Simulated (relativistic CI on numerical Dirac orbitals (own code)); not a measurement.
Mt⁺: sensitivity of the levels to the model

Base calculation: Dirac-Coulomb-Breit CI, KLI orbitals optimised for each configuration, QED by a radiative potential, valence Slater integrals scaled by 0.85, P86 correlation energy added to each configuration.

Configurations in the expansion (outside the closed core [Rn] 5f14): 6d6.7s2, 6d7.7s, 6d8, 6d6.7s.7p, 6d7.7p, 6d5.7s2.7p, 6d5.7s2.6f, 6d7.7d, 6d7.6f, 6d6.7s.8s, 6d5.7s2.8s, 6d7.8s, 6d5.7s2.9s, 6d6.8s2, 6d5.7p.8s2, 6d5.6f.8s2. Double excitations out of closed p, d and f shells are left out; levels of such configurations are missing from the list, as are those of other unlisted configurations, and high levels can miss mixing partners.

The lowest level and the first level of each name with at least 55 % of one term (blank where a level has no safe partner in the second run):

```tsv
Level	Base (cm⁻¹)	Shift (cm⁻¹)
6d6.7s2 5D_4	0.0	0.0
6d7.7s 5F_5	7779.9	-1439.3
6d6.7s2 5D_3	10640.9	-518.1
6d7.7s 5F_4	16020.0	-1756.7
6d6.7s2 3H_6	20145.2	-781.9
6d7.7s 3H_6	35540.7	-1662.2
6d7.7s 3P_0	37886.4	-81.6
6d7.7s 3H_5	41562.0	-2449.9
```

For a near-neutral ion this model can misplace configurations by up to about 10,000 cm⁻¹ (more where the count of f electrons changes) and terms by 10 to 25 % of their spread. Rates follow the energies as ν³ (E1, M1) or ν⁵ (E2), so they and the lifetimes can be off by large factors. The fine structure of a lone outer electron comes out too small, for d and f at times inverted, and misplaced configurations move strength between like terms.

Task: One thing was changed in a second run, which moved the levels as shown. Which?
A. configuration mixing switched off
B. self-excluded LDA correlation estimate
C. valence Slater integrals scaled by 0.75
D. QED terms removed
E. Breit term removed

Result: A. Configuration mixing switched off. Without mixing, levels that were pushed by configurations of the same parity and J return to their single-configuration places.

LS names give the leading component of a level, which can be under half, so a name can repeat, a term be missing and a line seem to break the LS rules.

Time and hardware: two timed runs behind this took 5.2 s of wall time each, on one thread of AMD EPYC 7R43 (Zen 3). The hosts were shared, so the times are rough.
